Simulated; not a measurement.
# Nudged elastic band run: CH5AlOSi

The input (input.yaml):

```yaml
crystal:
  periodic: [false, false, false]
  atoms:
    - { symbol: O, position_ang: [-1.422309, 1.364047, -0.597765] }
    - { symbol: C, position_ang: [-0.151699, 1.514444, -0.230937] }
    - { symbol: Si, position_ang: [1.032489, 0.287729, 0.277758] }
    - { symbol: Al, position_ang: [0.172187, -1.913036, 0.285733] }
    - { symbol: H, position_ang: [-1.673224, 0.428586, -0.559898] }
    - { symbol: H, position_ang: [0.128987, 2.576838, -0.275332] }
    - { symbol: H, position_ang: [2.344101, 0.913592, 0.599423] }
    - { symbol: H, position_ang: [-1.362097, -1.92467, -0.178272] }
    - { symbol: H, position_ang: [0.931555, -3.24754, 0.67928] }
basis:
  gaussian: { orbitals: def2-SVP }
hamiltonian:
  xc: pbe0
neb:
  order_check: false
  images: 5
  f_tol: 0.05
  max_iterations: 60
  spring: { min: 2.0, max: 10.0 }
  final_atoms:
    - { symbol: O, position_ang: [-1.42329339, 1.36702034, -0.59878624] }
    - { symbol: C, position_ang: [-0.15248369, 1.51448965, -0.23109992] }
    - { symbol: Si, position_ang: [1.03141472, 0.28684126, 0.27555132] }
    - { symbol: Al, position_ang: [0.17338839, -1.91389808, 0.28646025] }
    - { symbol: H, position_ang: [-1.67562814, 0.43167969, -0.56227216] }
    - { symbol: H, position_ang: [0.12959769, 2.57668426, -0.27351239] }
    - { symbol: H, position_ang: [2.34232966, 0.91299733, 0.59932934] }
    - { symbol: H, position_ang: [0.93571311, -3.24650942, 0.68167581] }
    - { symbol: H, position_ang: [-1.36104836, -1.92931503, -0.177356] }
  initial_path:
    images:
      - { positions_ang: [[-1.422309, 1.364047, -0.597765], [-0.151699, 1.514444, -0.230937], [1.032489, 0.287729, 0.277758], [0.172187, -1.913036, 0.285733], [-1.673224, 0.428586, -0.559898], [0.128987, 2.576838, -0.275332], [2.344101, 0.913592, 0.599423], [-1.362097, -1.92467, -0.178272], [0.931555, -3.24754, 0.67928]] }
      - { positions_ang: [[-1.45243078, 1.41785941, -0.45866662], [-0.14889269, 1.55716021, -0.19181672], [1.02454828, 0.28761583, 0.19371117], [0.17517921, -1.92506215, 0.24104582], [-1.70355905, 0.48439113, -0.41695455], [0.12945251, 2.61346595, -0.23976926], [2.35414626, 0.89081346, 0.42287799], [-0.92772648, -2.24238911, -0.48188064], [0.54927274, -3.08386472, 0.93144282]] }
      - { positions_ang: [[-1.48255257, 1.47167182, -0.31956824], [-0.14608638, 1.59987641, -0.15269644], [1.01660757, 0.28750266, 0.10966433], [0.17817143, -1.93708831, 0.19635863], [-1.7338941, 0.54019625, -0.2740111], [0.12991803, 2.6500939, -0.20420653], [2.36419151, 0.86803491, 0.24633298], [-0.49335595, -2.56010821, -0.78548928], [0.16699048, -2.92018943, 1.18360565]] }
      - { positions_ang: [[-1.51267435, 1.52548422, -0.18046986], [-0.14328008, 1.64259262, -0.11357616], [1.00866685, 0.28738949, 0.0256175], [0.18116364, -1.94911446, 0.15167145], [-1.76422916, 0.59600138, -0.13106764], [0.13038354, 2.68672185, -0.16864379], [2.37423677, 0.84525637, 0.06978797], [-0.05898543, -2.87782732, -1.08909793], [-0.21529179, -2.75651415, 1.43576847]] }
      - { positions_ang: [[-1.4828807, 1.47266293, -0.31990865], [-0.14634795, 1.59989163, -0.15275075], [1.01624947, 0.28720675, 0.10892877], [0.17857189, -1.93737567, 0.19660105], [-1.73469548, 0.54122748, -0.27480248], [0.13012159, 2.65004265, -0.20359999], [2.36360106, 0.86783669, 0.24630176], [0.27258075, -3.00072135, -0.49884002], [-0.59721064, -2.48078111, 0.89806031]] }
      - { positions_ang: [[-1.45308705, 1.41984163, -0.45934745], [-0.14941582, 1.55719064, -0.19192534], [1.0238321, 0.28702401, 0.19224005], [0.17598014, -1.92563688, 0.24153065], [-1.70516181, 0.48645359, -0.41853732], [0.12985964, 2.61336345, -0.23855619], [2.35296536, 0.89041701, 0.42281555], [0.60414693, -3.12361538, 0.0914179], [-0.9791295, -2.20504807, 0.36035216]] }
      - { positions_ang: [[-1.42329339, 1.36702034, -0.59878624], [-0.15248369, 1.51448965, -0.23109992], [1.03141472, 0.28684126, 0.27555132], [0.17338839, -1.91389808, 0.28646025], [-1.67562814, 0.43167969, -0.56227216], [0.12959769, 2.57668426, -0.27351239], [2.34232966, 0.91299733, 0.59932934], [0.93571311, -3.24650942, 0.68167581], [-1.36104836, -1.92931503, -0.177356]] }
```

Command:

```bash
$ dft run input.yaml --threads 1 --pin off --max-ram 2048MiB --backend cpu --events-out ev --progress --plain --runs-dir out
```

Output, in part (warnings, iteration lines, the closing report on the highest movable image, with atoms numbered from 0):

```
NEB end point (image 0): max|allowed force component| = 1.389e-2 eV/Å (the criterion of neb.relax_end_points is 1.000e-2)
NEB end point (image 6): max|allowed force component| = 8.189e-3 eV/Å (the criterion of neb.relax_end_points is 1.000e-2)
NEB iter   1: max|band force component| = 1.093e1 eV/Å  barrier→ = 4.0809 eV  barrier← = 4.0809 eV  Δτ_max = 0.2000 Å  (186 SCF iters)
NEB iter   2: max|band force component| = 4.944e0 eV/Å  barrier→ = 1.5296 eV  barrier← = 1.5296 eV  Δτ_max = 0.1968 Å  (150 SCF iters)
NEB iter   3: max|band force component| = 1.934e0 eV/Å  barrier→ = 0.7032 eV  barrier← = 0.7032 eV  Δτ_max = 0.1984 Å  (151 SCF iters)
NEB iter   4: max|band force component| = 9.896e-1 eV/Å  barrier→ = 0.4069 eV  barrier← = 0.4069 eV  Δτ_max = 0.1539 Å  (153 SCF iters)
NEB iter   5: max|band force component| = 4.282e-1 eV/Å  barrier→ = 0.4012 eV  barrier← = 0.4012 eV  CI = image 3  Δτ_max = 0.0799 Å  (148 SCF iters)
NEB iter   6: max|band force component| = 2.282e-1 eV/Å  barrier→ = 0.3903 eV  barrier← = 0.3903 eV  CI = image 3  Δτ_max = 0.0976 Å  (132 SCF iters)
NEB iter   7: max|band force component| = 2.081e-1 eV/Å  barrier→ = 0.3851 eV  barrier← = 0.3851 eV  CI = image 3  Δτ_max = 0.0684 Å  (133 SCF iters)
NEB iter   8: max|band force component| = 1.152e-1 eV/Å  barrier→ = 0.3841 eV  barrier← = 0.3841 eV  CI = image 3  Δτ_max = 0.0225 Å  (131 SCF iters)
NEB iter   9: max|band force component| = 4.891e-2 eV/Å  barrier→ = 0.3835 eV  barrier← = 0.3835 eV  CI = image 3  Δτ_max = 0.0000 Å  (274 SCF iters)
Total energy: -17620.68792775 eV, -647.5483376135 hartree
Atom 0 at    -1.553265     1.763868    -0.199598 Å, force    -0.035084     0.028013    -0.017073 eV/Å
Atom 1 at    -0.216910     1.644553    -0.117297 Å, force    -0.007833     0.019070    -0.001478 eV/Å
Atom 2 at     0.846293     0.259526     0.052450 Å, force     0.048967    -0.047199     0.001365 eV/Å
Atom 3 at     0.250349    -2.101484     0.150003 Å, force    -0.011847    -0.014700     0.007087 eV/Å
Atom 4 at    -1.971448     0.895769    -0.177586 Å, force     0.013232    -0.008200     0.011997 eV/Å
Atom 5 at     0.251058     2.637693    -0.161791 Å, force    -0.001383    -0.009351     0.007478 eV/Å
Atom 6 at     2.273708     0.695508     0.082324 Å, force    -0.013111     0.007357    -0.004579 eV/Å
Atom 7 at     0.152675    -2.980825    -1.174944 Å, force     0.005807     0.014194     0.015571 eV/Å
Atom 8 at    -0.032469    -2.814619     1.546429 Å, force     0.001252     0.010816    -0.020368 eV/Å
Dipole moment:    -0.099757    -0.225279     0.002545 e Å
```

The run converged. Another band between the same ends (5 images) ends at a top of the same energy, where a vibrational analysis finds 1 clearly imaginary mode.

Final band (atoms are numbered from 1 in the order of the input):

```json
{"image": "0", "path coordinate (Å)": "0.00", "energy (kcal/mol)": "0.0", "dihedral C2–Si3–Al4–H8 (°)": "0"}
{"image": "1", "path coordinate (Å)": "1.44", "energy (kcal/mol)": "3.4", "dihedral C2–Si3–Al4–H8 (°)": "40"}
{"image": "2", "path coordinate (Å)": "2.30", "energy (kcal/mol)": "7.3", "dihedral C2–Si3–Al4–H8 (°)": "67"}
{"image": "3", "path coordinate (Å)": "3.04", "energy (kcal/mol)": "8.8", "dihedral C2–Si3–Al4–H8 (°)": "90"}
{"image": "4", "path coordinate (Å)": "3.76", "energy (kcal/mol)": "7.2", "dihedral C2–Si3–Al4–H8 (°)": "114"}
{"image": "5", "path coordinate (Å)": "4.61", "energy (kcal/mol)": "3.4", "dihedral C2–Si3–Al4–H8 (°)": "141"}
{"image": "6", "path coordinate (Å)": "6.03", "energy (kcal/mol)": "0.0", "dihedral C2–Si3–Al4–H8 (°)": "-180"}
```

The run took 2.9 min on 1 thread of Arm Neoverse V2 (shared host), peak memory 0.19 GiB.
